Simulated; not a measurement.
Ideal-gas functions of B$_{2}$H$_{5}$NSi, SMILES `BN1B[SiH2]1` at 298.15 K and 1 bar, from a frequency run at PBE0-D4/def2-TZVP.

Molar mass 68.76 g/mol, point group Cs (symmetry number 1), electronic degeneracy 1, moments of inertia 36.091, 103.994, 134.047 u Å². Harmonic wavenumbers (cm⁻¹, unscaled): 149, 198, 236, 499, 565, 608, 647, 734, 764, 919, 943, 969, 1039, 1080, 1257, 1443, 2230, 2245, 2567, 2657, 2702.

Use S(trans) = R[1.5 ln M + 2.5 ln T − 1.1517]; rotational temperatures θ = 24.2544 K / I; S(rot) = R[ln(√π/σ · √(T³/θAθBθC)) + 1.5]; for each mode x = 1.438777 ν̃/T, S = R[x/(eˣ − 1) − ln(1 − e⁻ˣ)] and H = RT x/(eˣ − 1); 1 cm⁻¹ = 0.0119627 kJ/mol; R = 8.31446 J/(mol·K).

Question: By hand: the entropy, in J/(mol·K).

Answer: Translation 161.6. Rotation: θ = 0.672, 0.2332, 0.1809 K, giving 103.1. Vibration, mode by mode: 11.23, 9.00, 7.67, 2.76, 2.15, 1.82, 1.57, 1.12, 1.00, 0.54, 0.49, 0.44, 0.33, 0.28, 0.14, 0.06, 0.00, 0.00, 0.00, 0.00, 0.00, in all 40.6. Electronic 0.0. Sum 305.3 J/(mol·K).

Question: By hand: H − E and G − E in kJ/mol, counted from the electronic energy.

Answer: Zero-point energy ½ × 24451 × 0.0119627 = 146.2; thermal vibration 7.4; translation, rotation and pV give 4 RT = 9.9. H − E = 163.5 kJ/mol, and G − E = 163.5 − 298.15 × 305.3/1000 = 72.5 kJ/mol.

Vibration gives 13 % of the entropy, 11.2 J/(mol·K) of it from the mode under 150 cm⁻¹: soft modes count most, and the harmonic formula is weakest for them.

Wall-clock times of runs on this molecule (9 atoms): PBE0-D4/def2-TZVP relaxation, 39 s; PBE0-D4/def2-TZVP vibrational analysis, 1.7 min. They ran on 2 threads of Arm Neoverse V2. The hosts were shared with other jobs. The program was a development build.
